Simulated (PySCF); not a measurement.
C₂H₉FOSi₂, SMILES CO[Si@H](F)[SiH2]C. Heavy atoms are numbered as in [CH3:1][O:2][Si@H:3]([F:4])[SiH2:5][CH3:6]. Hydrogens are named by the atom that carries them.

Geometry: B3LYP-D3(BJ)/def2-SVP. The structure was generated by enumeration; whether it is a known compound was not checked. The values are those of a single conformer.

All values below come from M06-2X/def2-TZVP (PySCF).

ESP charges are fitted to the potential on shells at 1.4 to 2.0 van der Waals radii. Atomic charges (e), one atom of each kind:

| atom | Mulliken | ESP fit | Löwdin | IAO | meta-Löwdin |
|---|---|---|---|---|---|
| C1 (CH3) | -0.25 | -0.40 | ? | -0.19 | -0.10 |
| O2 | -0.38 | -0.19 | ? | -0.67 | -0.63 |
| Si3 (SiH) | 0.59 | 0.37 | ? | 1.17 | 1.06 |
| F4 | -0.36 | -0.25 | -0.04 | -0.57 | -0.53 |
| Si5 (SiH2) | 0.13 | 0.32 | 0.18 | 0.48 | 0.38 |
| C6 (CH3) | -0.58 | -0.59 | -0.48 | -0.71 | -0.57 |
| H on C1 | 0.13 | 0.16 | 0.11 | 0.13 | 0.10 |
| H on Si3 | -0.04 | -0.06 | ? | -0.17 | -0.13 |
| H on Si5 | -0.02 | -0.09 | ? | -0.12 | -0.09 |
| H on C6 | 0.17 | 0.18 | 0.13 | 0.16 | 0.13 |

**Question.** Some entries are withheld; supply them. (An estimate is asked for; the answer gives what the named calculation found.)

**Answer.** 
- C1 (CH3), Löwdin: -0.36
- O2, Löwdin: 0.05
- Si3 (SiH), Löwdin: 0.02
- H on Si3, Löwdin: -0.04
- H on Si5, Löwdin: -0.02

**Question.** Give the Mayer and Wiberg (Löwdin basis) orders of the bonds. (Estimate from the structure and the level; the computed values follow.)

**Answer.** 
```
bond     Mayer  Wiberg
-------  -----  ------
C1–O2     0.92    1.51
O2–Si3    1.15    1.56
Si3–F4    1.02    1.65
Si3–Si5   0.94    1.04
Si5–C6    0.97    1.25
```
